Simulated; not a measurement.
Gas-phase electronic energies from the program, PBE0-D4/def2-TZVP geometries. CCSD(T)/CBS adds triple-zeta CCSD(T) − MP2 to the extrapolated MP2 energy (def2 sets, frozen cores). This one scheme is used for every species. DFT in def2-TZVPP. For Br outer-core shells are correlated without core-valence functions, which leaves a few kJ/mol of doubt a bond. Scalar relativity is left out up to krypton.

Consider the hydrogenolysis of a Zn–Cl bond: `[Cl][Zn][Br]` + H₂ → `[ZnH][Br]` + HCl.

```json
{"species": "`[Cl][Zn][Br]`", "r2SCANh energy (Eh)": "-4813.80702"}
{"species": "H₂", "r2SCANh energy (Eh)": "-1.17097"}
{"species": "`[ZnH][Br]`", "r2SCANh energy (Eh)": "-4354.15496"}
{"species": "HCl", "r2SCANh energy (Eh)": "-460.78455"}
```

Question: Work out ΔE.

Answer: ΔE = (-4354.15496) + (-460.78455) − (-4813.80702) − (-1.17097) = 0.03848 Eh = +101.0 kJ/mol. CCSD(T)/CBS gives +109.5 kJ/mol.

Largest T1 diagnostic among the species: 0.012.

Leaving LDA and LC-ωPBE aside and taking each functional with its dispersion term where it has one, the values, not all of them listed here, spread over 13.2 kJ/mol, from B97M-V to BHLYP-D4. LDA lies −6.4 kJ/mol from PBE without D4. The D4 term adds +3.7 kJ/mol with B3LYP and +2.0 kJ/mol with PBE0; it sums over pairs of atoms, weighted by their polarisabilities, and B3LYP, whose exchange is more repulsive, gets the larger term.

B3LYP here is the variant with VWN-RPA as its local correlation; programs differ in this.

Wall times of runs on species here (2 to 3 atoms): CCSD(T)/def2-TZVPP single point (2 runs), 0.1 to 0.25 s each on 2 threads; BHLYP-D4/def2-TZVPP single point (4 runs), 0.1 to 2.1 s each on 2 to 4 threads; B97M-V/def2-TZVPP single point (4 runs), 0.15 to 4.7 s each on 2 to 4 threads; PBE0-D4/def2-TZVP relaxation (4 runs), 0.15 to 10 s each on 2 to 4 threads. The processor was Arm Neoverse V2 (where recorded). Some hosts were shared with other jobs. The program was a development build.
